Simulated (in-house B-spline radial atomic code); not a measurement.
# Ionising No8+ with different functionals

Computed with an all-electron radial atomic-structure program (B-spline basis): four-component Dirac-Coulomb Hamiltonian, Fermi nucleus of rms radius 5.89892 fm, spin-restricted, spherical fractional occupations for the functionals, and exact exchange of hybrids averaged over the configuration. The ionisation energy is the difference of two self-consistent energies, [Rn] 5f8 → [Rn] 5f7, without Breit or QED terms; ε is the level of the shell that loses the electron (mean over j). The electron is taken from both j subshells in proportion to 2j + 1, so the result is a j average, not the step between ground levels.

```csv
method,rung,ΔSCF (eV),-ε(5f) (eV)
B97-1,global hybrid,144.78,136.47
LC-wPBE,range-separated hybrid,144.82,139.28
HSE06,range-separated hybrid,?,?
wB97X,range-separated hybrid,?,?
```

(1) What does wB97X give?

(2) What does HSE06 give?

(3) Among the functionals, which spreads more, the ΔSCF values or the orbital energies?

(4) How do they compare with the NIST value?

Results:

(1) ΔSCF 144.65 eV, and -ε(5f) = 139.31 eV.

(2) ΔSCF 144.75 eV, and -ε(5f) = 136.57 eV.

(3) The orbital energies: ΔSCF values span about 0.17 eV and the orbital energies 2.84 eV; here energy differences depend much less on the functional than eigenvalues do.

(4) NIST lists 140 eV ± 2.2 (tabulated theory, ground level to ground level). Errors run from +4.65 to +4.82 eV. The correlated functionals all miss on the same side by more than they spread, so the cause is common to them (Breit-QED terms, spin polarisation, the choice among j levels, multiplet and fine-structure energies, or a listed next ion that isn't the cheapest removal here) and closeness doesn't rank the functionals.

Time and hardware: 4 timed runs behind this needed 4.9 to 18 s of wall time each, on one thread (processor not recorded).
